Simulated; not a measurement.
Problem. Po56+, configuration [Ar] 3d10 (the NIST ground configuration). All-electron calculation, non-relativistic Kohn-Sham, r2SCAN, spin-polarised, spherical densities, point nucleus; meta-GGA in the generalised Kohn-Sham scheme; relativity is left out, which matters for an element this heavy. Program: a radial shooting solver on a logarithmic mesh with Libxc functionals. Some entries of the table are withheld. Estimate them.

orbital,occ.,eigenvalue (Ry),<1/r> (bohr^-1),<r^2> (bohr^2)
1s,2,-6350.416,83.45,0.0004336
2s,2,-1270.742,19.77,0.006671
2p,6,(1),19.78,(2)
3s,2,-469.7360,(3),0.03882
3p,6,-452.8140,7.869,0.03543
3d,10,-422.1816,7.779,0.02683

Solution. 
(1) 2p eigenvalue (Ry): -1234.055
(2) 2p <r^2> (bohr^2): 0.004910
(3) 3s <1/r> (bohr^-1): 7.924

Timing: the run behind this took 0.11 s of wall time on one thread (processor not recorded).
